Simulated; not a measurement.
Reaction (ligand exchange at a Zn–C bond): `[SiH3]O[CH2][ZnH]` + HBr → `[ZnH][Br]` + `CO[SiH3]`

Gas-phase electronic energies from the program, PBE0-D4/def2-TZVP geometries. CCSD(T)/CBS is the MP2 limit (def2-TZVPP, def2-QZVPP) plus CCSD(T) − MP2 in def2-TZVPP, frozen cores. DFT in def2-TZVPP. For Br outer-core shells are correlated without core-valence functions, which leaves a few kJ/mol of doubt a bond. Scalar relativity is left out up to krypton. Each species was taken in one conformer, which may not be the lowest.

`[SiH3]O[CH2][ZnH]`:

Cartesian coordinates in Å:
```
Si 1.627 -0.724 -0.046
O 0.368 0.263 -0.425
C -0.874 0.133 0.282
Zn -2.113 1.465 -0.463
H 2.752 -0.351 -0.936
H 1.258 -2.154 -0.252
H 2.020 -0.555 1.382
H -0.714 0.289 1.358
H -1.267 -0.887 0.171
H -3.057 2.522 -1.072
```

HBr:

```xyz
2

Br    0.492   -0.323    0.398
H    -0.492    0.323   -0.398
```

`[ZnH][Br]`:

Z-matrix (Å, degrees):
```
Zn
Br 1 2.242
H 1 1.524 2 180.0
```

`CO[SiH3]`:

Z-matrix (Å, degrees):
```
C
O 1 1.408
H 1 1.091 2 108.3
H 1 1.096 2 111.5 3 119.2
H 1 1.096 2 111.5 3 -119.2
Si 2 1.642 1 122.4 3 -179.7
H 6 1.481 2 106.5 1 179.8
H 6 1.490 2 110.9 1 59.7
H 6 1.490 2 110.9 1 -60.1
```

CCSD(T)/CBS gives -2.03 eV.

(1) Another level gave -2.04 eV. Which?
A. HF/def2-TZVPP
B. r2SCAN0-D4/def2-TZVPP
C. PBE0/def2-TZVPP
D. BLYP-D4/def2-TZVPP

Largest T1 diagnostic among the species: 0.014.

## Answers

(1) C. PBE0 -2.04, BLYP-D4 -1.86, r2SCAN0-D4 -2.11, HF/def2-TZVPP -2.44 eV.

From r2SCAN to r2SCAN0 (25 % exact exchange), in def2-TZVPP and without D4, ΔE moves by −0.10 eV. At CCSD(T), def2-SVP lies +0.04 eV from the extrapolated value and def2-TZVPP +0.08 eV. The D4 term adds +0.04 eV with B3LYP and +0.02 eV with PBE0; it sums over pairs of atoms, weighted by their polarisabilities, and B3LYP, whose exchange is more repulsive, gets the larger term.

B3LYP here is the variant with VWN-RPA as its local correlation; programs differ in this.

Wall-clock times of runs on species here (2 to 10 atoms): CCSD(T)/def2-SVP single point (2 runs), 0.45 to 1.6 s each on 2 threads; PBE0-D4/def2-TZVPP single point (4 runs), 0.5 to 2.8 s each on 2 to 4 threads; r2SCAN0-D4/def2-TZVPP single point (4 runs), 0.9 to 6 s each on 2 to 4 threads; PBE0-D4/def2-TZVP relaxation (4 runs), 2.5 to 26 s each on 2 to 4 threads; MP2/def2-QZVPP single point, 16 s on 2 threads; PBE0-D4/def2-TZVP vibrational analysis (3 runs), 3.5 s to 2.2 min each on 2 to 4 threads. They ran on AMD EPYC 7R13 or Arm Neoverse V2 (where recorded). Some hosts were shared, and the program was a development build.
